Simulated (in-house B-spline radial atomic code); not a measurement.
A run on neutral holmium (an excited or competing configuration) that did not converge. Method: scalar-relativistic (X2C) TPSSh, spin-polarised, spherical fractional occupations, Fermi nucleus of rms radius 5.2022 fm; computed with a B-spline radial code for spherical atoms.

Command:
```bash
python run_scf.py task.json out
```
Settings (nuclear radius in fm, mass in u):
```
Z                67
configuration    [Xe] 4f12 6s1
hamiltonian      x2c
method           tpssh
spin_polarised   True
nucleus          fermi
rms_radius       5.2022
atomic_mass      164.93033
speed_of_light   137.035999084
```

First and last ten iterations of the last attempt (damped for 15 steps, keeping 80 % of the old Fock matrix, then DIIS):
```
 iter        energy (Eh)    residual
    1      -12545.211976    7.08e-01
    2      -12556.311258    1.55e+00
    3      -12585.042359    9.93e-01
    4      -12600.886962    6.44e-01
    5      -12608.923896    4.13e-01
    6      -12612.618543    2.66e-01
    7      -12614.161482    1.76e-01
    8      -12614.778698    1.12e-01
    9      -12615.046082    7.40e-02
   10      -12615.182040    5.64e-02
  111      -12544.894854    7.15e-01
  112      -12544.911367    7.15e-01
  113      -12544.826845    7.15e-01
  114      -12544.778451    7.15e-01
  115      -12544.876117    7.14e-01
  116      -12614.632746    1.08e-01
  117      -12614.453663    1.22e-01
  118      -12544.853646    7.16e-01
  119      -12544.769911    7.17e-01
  120      -12544.874303    7.17e-01
 not converged after 120 iterations
```

The smallest residual met was 1.4e-02; the threshold is about 7e-07. No energy from this run should be used. Run time, properties included: 8.6 s on 1 thread of Intel(R) Xeon(R) Platinum 8488C, with other jobs on the host.
